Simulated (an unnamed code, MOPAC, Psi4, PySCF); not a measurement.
Molecule: (dimethylsilylamino)silylmethane, C3H13NSi2 (charge 0, singlet). SMILES: C[SiH2]N[SiH](C)C
Structure (B3LYP-D3(BJ)/def2-TZVP (unnamed code) minimum search):
```xyz
19

C      2.3203     1.4413     0.1864
Si     1.7905    -0.1980    -0.5454
N      0.3762    -0.8581     0.2036
Si    -1.2961    -0.4894    -0.0763
C     -2.2584    -0.7216     1.5125
C     -1.4240     1.2670    -0.7102
H      1.5400     2.1945     0.0605
H      2.5262     1.3439     1.2543
H      3.2253     1.8097    -0.3033
H      2.8841    -1.1885    -0.3796
H      1.5408     0.0033    -1.9959
H      0.5507    -1.6439     0.8145
H     -1.8867    -1.3939    -1.1024
H     -3.3228    -0.5334     1.3532
H     -2.1594    -1.7423     1.8900
H     -1.9036    -0.0395     2.2882
H     -1.0845     1.9839     0.0403
H     -2.4613     1.5034    -0.9579
H     -0.8301     1.4134    -1.6148
```
Charge 0, spin multiplicity 1.

Property: vertical ionisation energy to the doublet, in eV. Set-up: PM7 with its own dispersion and hydrogen-bond terms; six Cartesian d functions in 6-31G* and its kin unless marked 5d; UHF or UKS for open shells; no spin-orbit coupling; non-relativistic; valence correlation only; dispersion terms only where a functional's name holds one; 6-311+G** with 5d, 6d on Na to Ar in the unnamed code; each state is the SCF solution reached for its charge and spin. Ab initio and DFT rows: single points at B3LYP-D3(BJ) geometries (unnamed code). Semi-empirical rows: differences of heats of formation at the shared geometry for vertical values.

```json
[
 {"level": "AM1", "program": "MOPAC", "vertical ionisation energy to the doublet (eV)": "8.79"},
 {"level": "PM6", "program": "MOPAC", "vertical ionisation energy to the doublet (eV)": "9.07"},
 {"level": "PM7", "program": "MOPAC", "vertical ionisation energy to the doublet (eV)": "8.47"},
 {"level": "HF/6-311+G**", "program": "unnamed code", "vertical ionisation energy to the doublet (eV)": "8.11"},
 {"level": "PBE/6-31G*", "program": "unnamed code", "vertical ionisation energy to the doublet (eV)": "8.32"},
 {"level": "PBE/6-311+G**", "program": "unnamed code", "vertical ionisation energy to the doublet (eV)": "8.54"},
 {"level": "B3LYP/STO-3G", "program": "unnamed code", "vertical ionisation energy to the doublet (eV)": "5.97"},
 {"level": "B3LYP/3-21G", "program": "unnamed code", "vertical ionisation energy to the doublet (eV)": "8.45"},
 {"level": "B3LYP/6-31G*", "program": "unnamed code", "vertical ionisation energy to the doublet (eV)": "8.66"},
 {"level": "B3LYP/6-311+G**", "program": "unnamed code", "vertical ionisation energy to the doublet (eV)": "8.87"},
 {"level": "M06-2X/6-31G* (5d)", "program": "PySCF", "vertical ionisation energy to the doublet (eV)": "9.04"},
 {"level": "wB97X-D/6-31G*", "program": "Psi4", "vertical ionisation energy to the doublet (eV)": "8.88"},
 {"level": "MP2/6-31G*", "program": "unnamed code", "vertical ionisation energy to the doublet (eV)": "9.03"},
 {"level": "wB97X-V/def2-TZVPD", "program": "unnamed code", "vertical ionisation energy to the doublet (eV)": "9.18"}
]
```

No value to compare with is used here. The 13 habitual levels span 5.97 (B3LYP/STO-3G) to 9.07 eV (PM6); wB97X-V/def2-TZVPD gives 9.18.

The levels are drawn from those run, B3LYP/6-31G* more often than the rest, none by its result; left out are runs that failed, that the program found above a lower state of the same kind, or whose <S^2> lies over 0.5 above the pure value.
